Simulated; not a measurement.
Coulomb parameter of the 5f shell of the californium ion Cf3+ in the model configuration [Rn] 5f8 7s1, as a second difference U = [E(n + 0.5) + E(n - 0.5) - 2 E(n)] / (0.5)^2 with all orbitals relaxed. "Bare": the charge of the atom changes with n. "Screened": the 7s shell takes up the change at fixed total charge, which measures U(5f,5f) + U(7s,7s) - 2 U(5f,7s). Method: scalar-relativistic Kohn-Sham, r2SCAN, spin-unpolarised, spherical densities, finite nucleus; meta-GGA in the generalised Kohn-Sham scheme; Fermi nuclear charge, rms radius 5.84 fm (estimated from 0.836 A^(1/3) + 0.57 fm); computed with a radial shooting solver on a logarithmic mesh with Libxc functionals.

case              configuration  E - E(n) (eV)
start              [Rn] 5f8 7s1          0.000
bare +0.5        [Rn] 5f8.5 7s1        -17.800
bare -0.5        [Rn] 5f7.5 7s1         21.795
screened +0.5  [Rn] 5f8.5 7s0.5         -6.493
screened -0.5  [Rn] 5f7.5 7s1.5          7.581

U(bare) = 15.981 eV, U(screened by 7s) = 4.355 eV, against the Slater integral F0(5f,5f) = 22.798 eV with frozen orbitals.

Run times: 5 timed runs behind this needed 0.15 to 0.16 s of wall time each (median 0.16 s), on one thread (processor not recorded).
